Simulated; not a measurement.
Reactions of C$_{2}$H$_{6}$FInS, SMILES `C[S][In]([CH3])[F]`.

Computed with an electronic-structure code on PBE0-D4/def2-TZVP structures; ΔE is electronic, products minus reactants. CBS: MP2 limit from def2 TZ/QZ plus the TZ coupled-cluster correction, frozen cores. This one scheme is used for every species, atoms too. For atomizations the MP2-based limit and the directly extrapolated one differ by several kJ/mol either way, and by 10 to 25 for some Ge, Se and Sn compounds, so smaller differences from it don't rank the levels. No spin–orbit coupling; open shells (•) take unrestricted orbitals. Spin–orbit coupling would lower the free atoms: a little for C, F, S; strongly for In. def2 core potentials past Kr. Bonds to Br, In, Te are less sure, by a few kJ/mol each and by 10 to 20 or more in all where they break to atoms, as the def2 sets lack core-valence functions. Scalar relativity is left out up to krypton. Each species was taken in one conformer, which may not be the lowest.

```json
{"reaction": "`C[S][In]([CH3])[F]` + CH₃OH → `C[O][In]([CH3])[F]` + CH₃SH", "CCSD/CBS(def2) (kJ/mol)": "52", "HF/CBS(def2) (kJ/mol)": "53", "CCSD(T)/CBS(def2) (kJ/mol)": "51"}
{"reaction": "`C[S][In]([CH3])[F]` + `N[SiH](F)Br` → `[CH3][In]([F])[Br]` + `CS[SiH](N)F`", "CCSD/CBS(def2) (kJ/mol)": "-22", "HF/CBS(def2) (kJ/mol)": "-32", "CCSD(T)/CBS(def2) (kJ/mol)": "-21"}
{"reaction": "`C[S][In]([CH3])[F]` + H₂Te → `[CH3][In]([F])[TeH]` + CH₃SH", "CCSD/CBS(def2) (kJ/mol)": "-51", "HF/CBS(def2) (kJ/mol)": "-52", "CCSD(T)/CBS(def2) (kJ/mol)": "-50"}
{"reaction": "`C[S][In]([CH3])[F]` + `C[SiH](N)O` → `CN[SiH](C)O` + `[CH3][In]([F])[SH]`", "CCSD/CBS(def2) (kJ/mol)": "13", "HF/CBS(def2) (kJ/mol)": "6", "CCSD(T)/CBS(def2) (kJ/mol)": "14"}
{"reaction": "`C[S][In]([CH3])[F]` + H–F → `C[S][In]([F])[F]` + CH₄", "CCSD/CBS(def2) (kJ/mol)": "-63", "HF/CBS(def2) (kJ/mol)": "-88", "CCSD(T)/CBS(def2) (kJ/mol)": "-62"}
{"reaction": "`C[S][In]([CH3])[F]` → 2 C• + F• + 6 H• + In• + S•", "CCSD/CBS(def2) (kJ/mol)": "3734", "HF/CBS(def2) (kJ/mol)": "2762", "CCSD(T)/CBS(def2) (kJ/mol)": "3793"}
{"reaction": "`C[S][In]([CH3])[F]` → F• + `C[S][In][CH3]`•", "CCSD/CBS(def2) (kJ/mol)": "491", "HF/CBS(def2) (kJ/mol)": "329", "CCSD(T)/CBS(def2) (kJ/mol)": "502"}
{"reaction": "`C[S][In]([CH3])[F]` + `[SiH3][InH2]` → `C[S][In]([CH3])[SiH2][InH2]` + H–F", "CCSD/CBS(def2) (kJ/mol)": "8", "HF/CBS(def2) (kJ/mol)": "58", "CCSD(T)/CBS(def2) (kJ/mol)": "2"}
{"reaction": "`C[S][In]([CH3])[F]` + H–F → `[CH3][In]([F])[F]` + CH₃SH", "CCSD/CBS(def2) (kJ/mol)": "21", "HF/CBS(def2) (kJ/mol)": "1", "CCSD(T)/CBS(def2) (kJ/mol)": "23"}
{"reaction": "`C[S][In]([CH3])[F]` + `CB(C)[SiH3]` → `[CH3][In]([F])[SiH3]` + `CSB(C)C`", "CCSD/CBS(def2) (kJ/mol)": "-68", "HF/CBS(def2) (kJ/mol)": "-57", "CCSD(T)/CBS(def2) (kJ/mol)": "-69"}
```

Largest T1 diagnostic: 0.016, for `C[S][In][CH3]`•.

Wall times of runs on species here (2 to 16 atoms): PBE0-D4/def2-TZVP relaxation (22 runs), 0.76 s to 2.1 min each on 2 to 4 threads, plus one NVIDIA H100 GPU for 2 of the runs; PBE0-D4/def2-TZVP vibrational analysis (20 runs), 1.2 s to 5.2 min each on 2 to 4 threads, plus one NVIDIA H100 GPU for one of the runs. They ran on various AMD EPYC, Arm Neoverse and Intel Xeon processors (where recorded). Some hosts and some GPUs were shared, so the times are rough. The program was a development build.
